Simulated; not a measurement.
Reactions of `C[N]([GeH3])[InH2]`.

Program: an electronic-structure code. Geometries: PBE0-D4/def2-TZVP. ΔE: electronic, gas phase. CCSD(T)/CBS adds triple-zeta CCSD(T) − MP2 to the extrapolated MP2 energy (def2 sets, frozen cores). This one scheme is used for every species. DFT in def2-TZVPP. B3LYP here is the variant with VWN-RPA as its local correlation; programs differ in this. Elements past krypton have def2 core potentials. For As, Ga, Ge, I, In, Se outer-core shells are correlated without core-valence functions, which leaves a few kJ/mol of doubt a bond. Scalar relativity is left out up to krypton. Each species was taken in one conformer, which may not be the lowest. Close contacts that the SMILES don't draw, and that count in the energies: In···N 2.39 Å in `N[SiH2][NH][InH2]`.

```tsv
reaction	B3LYP-D4 (eV)	PBE0-D4 (eV)	r2SCAN-D4 (eV)	B2PLYP (eV)	CCSD(T)/CBS(def2) (eV)
`C[N]([GeH3])[InH2]` + `[AsH3]` → `[AsH2][InH2]` + `C[NH][GeH3]`	-0.48	-0.56	-0.48	-0.46	-0.38
`C[N]([GeH3])[InH2]` + `N=C1O[SiH2]1` → `[GeH3]/[N]=C1\O[SiH2]1` + `C[NH][InH2]`	-0.08	-0.05	-0.05	-0.08	0.01
`C[N]([GeH3])[InH2]` + `OCS` → `OC[S][GeH3]` + `C[NH][InH2]`	-0.47	-0.52	-0.51	-0.43	-0.38
`C[N]([GeH3])[InH2]` + H₂Se → `[SeH][InH2]` + `C[NH][GeH3]`	-0.97	-1.03	-0.99	-0.96	-0.88
`C[N]([GeH3])[InH2]` + `CC(=O)O` → `CC(=O)[O][GeH3]` + `C[NH][InH2]`	-0.29	-0.24	-0.28	-0.29	-0.20
`C[N]([GeH3])[InH2]` + HI → `[InH2][I]` + `C[NH][GeH3]`	-1.32	-1.40	-1.35	-1.33	-1.26
`C[N]([GeH3])[InH2]` + `BNC` → `B[N](C)[GeH3]` + `C[NH][InH2]`	0.11	0.12	0.12	0.12	0.15
`C[N]([GeH3])[InH2]` + `[NH2][GaH][OH]` → `[OH][GaH][NH][InH2]` + `C[NH][GeH3]`	-0.04	-0.05	-0.04	-0.06	0.00
`C[N]([GeH3])[InH2]` + `N[SiH2]N` → `N[SiH2][NH][InH2]` + `C[NH][GeH3]`	-0.17	-0.25	-0.24	-0.17	-0.24
`C[N]([GeH3])[InH2]` + `N[SiH3]` → `[SiH3][NH][GeH3]` + `C[NH][InH2]`	-0.02	-0.02	0.00	-0.01	0.04
```

Largest T1 diagnostic: 0.017, for `N=C1O[SiH2]1`.

Wall times of runs on species here (2 to 12 atoms): PBE0-D4/def2-TZVPP single point (23 runs), 0.35 to 5.5 s each on 2 to 4 threads, plus one NVIDIA H100 GPU for one of the runs; PBE0-D4/def2-TZVP vibrational analysis (22 runs), 3.6 s to 4.5 min each on 2 to 4 threads, plus one NVIDIA H100 GPU for 2 of the runs. They ran on various AMD EPYC, Arm Neoverse and Intel Xeon processors (where recorded). Some hosts and some GPUs were shared, so the times are rough. The program was a development build.
